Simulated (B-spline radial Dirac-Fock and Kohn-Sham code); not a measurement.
**Two-hole binding energies of Pa⁺**

System: protactinium as Pa⁺ in the configuration [Rn] 5f2 7s2.

Method: ΔSCF Dirac-Fock with Breit, self-energy and vacuum polarisation, finite nucleus, configuration average. Computed with a radial finite-basis atomic code. U is the two-hole binding energy less the two single-hole energies, the effective repulsion of the holes after relaxation. Each two-hole energy is an average over J within one jj subconfiguration.

```tsv
holes	E(a) (eV)	E(b) (eV)	E(ab) (eV)	U (eV)
1s⁻¹ 2p3/2⁻¹	112606.7	16743.7	129791.1	440.8
1s⁻¹ 3p3/2⁻¹	112606.7	4193.8	?	?
1s⁻¹ 3d3/2⁻¹	112606.7	3623.5	116369.6	139.4
2s⁻¹ 2p1/2⁻¹	21127.3	20326.3	41756.3	302.7
2s⁻¹ 3p3/2⁻¹	21127.3	4193.8	25439.4	118.2
2s⁻¹ 3d3/2⁻¹	21127.3	3623.5	24885.7	134.8
2p3/2⁻¹ 3d3/2⁻¹	16743.7	3623.5	20503.8	136.6
2p3/2⁻¹ 3d5/2⁻¹	16743.7	3456.4	20325.8	125.7
3p1/2⁻¹ 3p3/2⁻¹	5024.2	4193.8	9304.4	86.4
3d3/2⁻²	3623.5	3623.5	7347.8	100.8
4d3/2⁻¹ 4d5/2⁻¹	764.8	724.8	1526.8	37.2
5p1/2⁻²	261.2	261.2	544.5	22.1
5p1/2⁻¹ 5p3/2⁻¹	261.2	211.3	492.0	19.5
5d5/2⁻²	106.2	106.2	229.6	17.2
```

Q: Give the missing two-hole energy and U.

A: E(ab) = 116944.3 eV and U = 143.8 eV.
